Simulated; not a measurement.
CH$_{5}$AlN$_{2}$, SMILES `C=[N][AlH][NH2]`. Total charge 0; spin multiplicity 1.

| atom | x (Å) | y (Å) | z (Å) |
| --- | --- | --- | --- |
| C1 | 1.498 | 1.414 | 0.659 |
| N2 | 0.828 | 0.501 | 0.150 |
| Al3 | -0.081 | -0.804 | -0.585 |
| N4 | -1.804 | -0.960 | -0.233 |
| H5 | 2.016 | 1.304 | 1.627 |
| H6 | 1.624 | 2.400 | 0.181 |
| H7 | 0.649 | -1.816 | -1.547 |
| H8 | -2.341 | -0.357 | 0.367 |
| H9 | -2.390 | -1.683 | -0.618 |

Question: Give the diagnostics of a CCSD(T)/def2-TZVPP run (frozen core). (Best estimate.)

Answer: The calculation gave: T1 = 0.0126, largest single amplitude 0.026, largest double 0.031, (T) share of the correlation energy 3.9 %, 10 CCSD cycles. The RHF solution is stable towards an unrestricted one. T1 lies under the customary mark of 0.02 for closed shells.
